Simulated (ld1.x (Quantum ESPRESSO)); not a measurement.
**tantalum ultrasoft: all-electron and pseudo phase curves**

* Element: Ta (Z = 73)
* Generator: ld1.x (Quantum ESPRESSO) 7.5
* Type: ultrasoft
* Functional: Wu–Cohen
* Relativity: scalar-relativistic
* Frozen core: [Xe] 4f14
* Valence charge: 5
* Reference configuration: 5d3 6s1 6p1
* Partial waves: 6s (bound): rcut 2.00, rcutus 2.72 bohr; 6s channel at 2.1 Ry: rcut 2.00, rcutus 2.72 bohr; 6p (bound): rcut 3.08, rcutus 4.00 bohr; 6p channel at 0.4 Ry: rcut 3.08, rcutus 4.00 bohr; 5d (bound): rcut 1.68, rcutus 2.00 bohr; 5d channel at 1.05 Ry: rcut 1.68, rcutus 2.00 bohr
* Local potential: all-electron potential smoothed inside 2.56 bohr (lloc = -2)
* Core correction: Bessel-smoothed model core inside 1.05 bohr
* Augmentation charge: PSQ, radius 1.84 bohr

The phase is arctan(r·u′/u) with u = r·R(r), unwrapped; energies in Ry, scanned from -2 to 5 Ry. A pole is an energy at which the radial function vanishes at the test radius. The pseudo phase is shifted by a multiple of π to meet the all-electron one at the reference energy, and phase errors are pseudo minus all-electron; the curves can meet again beyond the range given. Levels narrower than the energy grid can be missing from the lists of poles.

| channel | radius (bohr) | reference energy (Ry) | poles, all-electron | poles, pseudo | unbroken range about the reference energy with phases within 0.05 rad | phase error 1 Ry above the reference energy (rad) |
| --- | --- | --- | --- | --- | --- | --- |
| s | 4.33 | -0.47 | -0.20, 2.58 | -0.20, 2.58 | below 4.2 | -0.000 |
| p | 4.33 | -0.15 | 0.47, 3.47 | 0.47, 2.58, 4.68 | below 1.5 | -0.001 |
| d | 4.33 | -0.36 | -0.29, 1.71 | -0.29, 1.71 | the whole range | +0.000 |

Phases in the d channel:

| E (Ry) | all-electron | pseudo |
| --- | --- | --- |
| -2.00 | 1.404 | 1.404 |
| -1.52 | 1.377 | 1.377 |
| -1.04 | 1.329 | 1.329 |
| -0.56 | 1.139 | 1.139 |
| -0.08 | -1.820 | -1.820 |
| 0.40 | -2.341 | -2.341 |
| 0.88 | -4.282 | -4.282 |
| 1.36 | -4.625 | -4.625 |
| 1.84 | -4.738 | -4.738 |
| 2.32 | -4.833 | -4.833 |
| 2.80 | -5.026 | -5.026 |
| 3.28 | -6.747 | -6.736 |
| 3.76 | -7.640 | -7.639 |
| 4.24 | -7.768 | -7.767 |
| 4.72 | -7.825 | -7.824 |

The run behind this took 2.5 s of wall time on one thread (processor not recorded).
